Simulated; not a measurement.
Values are calculated unless marked as measured or tabulated.
Question: Species: the francium ion Fr30+. Configuration: [Kr] 4d10 4f11. Code: a radial shooting solver on a logarithmic mesh with Libxc functionals. Model: Dirac Kohn-Sham, PBE, spin-unpolarised, spherical densities, finite nucleus; open shells fill j = l - 1/2 first; Fermi nuclear charge, rms radius 5.6951 fm.

Spin-orbit splittings of the eigenvalues, e(l+1/2) - e(l-1/2), with zeta = 2 splitting/(2l+1) and mean radii in bohr:

| shell | occ. | splitting (eV) | zeta (eV) | <r> j=l-1/2 | <r> j=l+1/2 |
|---|---|---|---|---|---|
| 2p | 6 | 2911 | 1941 | 0.05009 | 0.05964 |
| 3p | 6 | 663.3 | 442.2 | 0.1503 | 0.1674 |
| 3d | 10 | 138.5 | 55.42 | 0.1448 | 0.1500 |
| 4p | 6 | ? | ? | 0.3420 | 0.3740 |
| 4d | 10 | 34.12 | 13.65 | 0.3693 | 0.3787 |
| 4f | 11 | 9.053 | 2.586 | 0.3616 | 0.3659 |

Estimate the 4p splitting.

Answer: 176.8 eV (zeta = 117.9 eV).

Cost: the calculation behind this took 0.13 s on one thread (processor not recorded).
